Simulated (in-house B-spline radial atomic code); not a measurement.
Ionisation energies along the 66-electron series, configuration [Kr] 4d10 4f14 5s2 5p4, as differences of self-consistent energies. NIST's values go from ground level to ground level; the uncertainty of those that are theory runs from under 0.1 % in few-electron ions to several per cent in heavy many-electron ones. Computed with a B-spline radial code for spherical atoms: non-relativistic Hartree-Fock, average of the configuration, point nuclei.

For ions that NIST doesn't list, the configuration is carried over from the isoelectronic series.

This level leaves out relativity, spin-orbit splitting included, which matters for heavy ions.

| ion | configuration after | ionisation energy (eV) | IE/(q+1)² (eV) | -ε less Coulomb ΔSCF (eV) |
| --- | --- | --- | --- | --- |
| Hs42+ | [Kr] 4d10 4f14 5s2 5p3 | 1627.8 | 0.88035 | 0.4665 |
| Mt43+ | [Kr] 4d10 4f14 5s2 5p3 | 1690.7 | 0.8733 | 0.46704 |
| Ds44+ | [Kr] 4d10 4f14 5s2 5p3 | 1754.8 | 0.86656 | 0.46759 |
| Rg45+ | [Kr] 4d10 4f14 5s2 5p3 | 1819.9 | 0.86009 | 0.46815 |
| Cn46+ | [Kr] 4d10 4f14 5s2 5p3 | 1886.2 | 0.85388 | 0.46871 |
| Fl48+ | [Kr] 4d10 4f14 5s2 5p3 | 2022.1 | 0.84218 | 0.46987 |
| Mc49+ | [Kr] 4d10 4f14 5s2 5p3 | 2091.6 | 0.83666 | 0.47046 |
| Lv50+ | [Kr] 4d10 4f14 5s2 5p3 | 2162.3 | 0.83134 | 0.47105 |
| Ts51+ | [Kr] 4d10 4f14 5s2 5p3 | 2234.1 | 0.82622 | 0.47164 |
| Og52+ | [Kr] 4d10 4f14 5s2 5p3 | 2307.0 | 0.82128 | 0.47223 |

Cost: 20 timed runs behind this needed 0.06 to 0.23 s of wall time each (median 0.095 s), on one thread (processor not recorded).
